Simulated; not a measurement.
Re2+, configuration [Xe] 4f14 5d5 (the NIST ground configuration).

All-electron calculation, scalar-relativistic Kohn-Sham, RPBE, spin-polarised, spherical densities, point nucleus; open shells are filled with parallel spins first (spin-orbit coupling, left out, can overturn this in heavy ions). Program: a radial shooting solver on a logarithmic mesh with Libxc functionals.

Energy parts (eV):
part                       energy
total                  -454211.43
kinetic                 502056.70
electron-nucleus      -1123279.84
Hartree                 176009.82
exchange-correlation     -8998.12

Orbitals (lengths in bohr, moments of r in powers of bohr; r(max) is where P^2 peaks; r(90%) holds 90 % of the orbital's charge):
| orbital | occ. | eigenvalue (eV) | r(max) | <1/r> | <r^4> | r(90%) |
|---|---|---|---|---|---|---|
| 1s up | 1 | -71686.38 | 0.01123 | 88.81 | 5.451e-07 | 0.0329 |
| 1s down | 1 | -71686.40 | 0.01123 | 88.81 | 5.451e-07 | 0.0329 |
| 2s up | 1 | -12442.41 | 0.06450 | 20.77 | 0.00008160 | 0.118 |
| 2s down | 1 | -12442.16 | 0.06450 | 20.77 | 0.00008160 | 0.118 |
| 2p up | 3 | -10858.19 | 0.05303 | 18.75 | 0.00006454 | 0.111 |
| 2p down | 3 | -10857.99 | 0.05303 | 18.75 | 0.00006453 | 0.111 |
| 3s up | 1 | -2893.095 | 0.1819 | 7.695 | 0.002989 | 0.289 |
| 3s down | 1 | -2893.026 | 0.1819 | 7.695 | 0.002989 | 0.289 |
| 3p up | 3 | -2426.078 | 0.1803 | 7.086 | 0.003231 | 0.296 |
| 3p down | 3 | -2425.997 | 0.1803 | 7.086 | 0.003231 | 0.296 |
| 3d up | 5 | -1897.409 | 0.1469 | 6.690 | 0.002494 | 0.278 |
| 3d down | 5 | -1897.240 | 0.1469 | 6.690 | 0.002494 | 0.278 |
| 4s up | 1 | -616.6956 | 0.4125 | 3.275 | 0.06951 | 0.632 |
| 4s down | 1 | -616.4767 | 0.4126 | 3.274 | 0.06951 | 0.632 |
| 4p up | 3 | -463.5463 | 0.4330 | 2.971 | 0.09279 | 0.680 |
| 4p down | 3 | -463.3503 | 0.4331 | 2.971 | 0.09272 | 0.680 |
| 4d up | 5 | -271.5760 | 0.4432 | 2.647 | 0.1350 | 0.749 |
| 4d down | 5 | -271.3470 | 0.4433 | 2.648 | 0.1344 | 0.748 |
| 4f up | 7 | -58.6253 | 0.4170 | 2.159 | 0.4150 | 0.961 |
| 4f down | 7 | -58.1510 | 0.4169 | 2.169 | 0.3887 | 0.949 |
| 5s up | 1 | -102.4145 | 0.9404 | 1.286 | 2.173 | 1.49 |
| 5s down | 1 | -100.1819 | 0.9350 | 1.301 | 2.089 | 1.48 |
| 5p up | 3 | -64.5642 | 1.066 | 1.082 | 4.231 | 1.77 |
| 5p down | 3 | -61.5559 | 1.056 | 1.098 | 4.083 | 1.75 |
| 5d up | 5 | -22.6283 | 1.414 | 0.7310 | 23.35 | 2.71 |
| 5d down | 0 | -18.9850 | 1.394 | 0.7246 | 26.43 | 2.80 |
| 6s up | 0 | -20.8034 | 2.365 | 0.4766 | 95.32 | 3.87 |
| 6p up | 0 | -13.8834 | 2.984 | 0.3720 | 243.9 | 4.90 |

The highest occupied level is 5d up at -22.628 eV. Spin moment in Bohr magnetons: 5. For comparison, the ionisation energy in NIST's Atomic Spectra Database is 27 eV (theoretical). In exact Kohn-Sham theory the highest level is minus the ionisation energy, but local and semilocal functionals leave it too shallow, through self-interaction and a potential that decays too fast; potentials with the right tail come closer. The density falls to 0.001 e/bohr^3 at r = 3.67 bohr.

Timing: the calculation behind this took 0.42 s of wall time on one thread (processor not recorded).
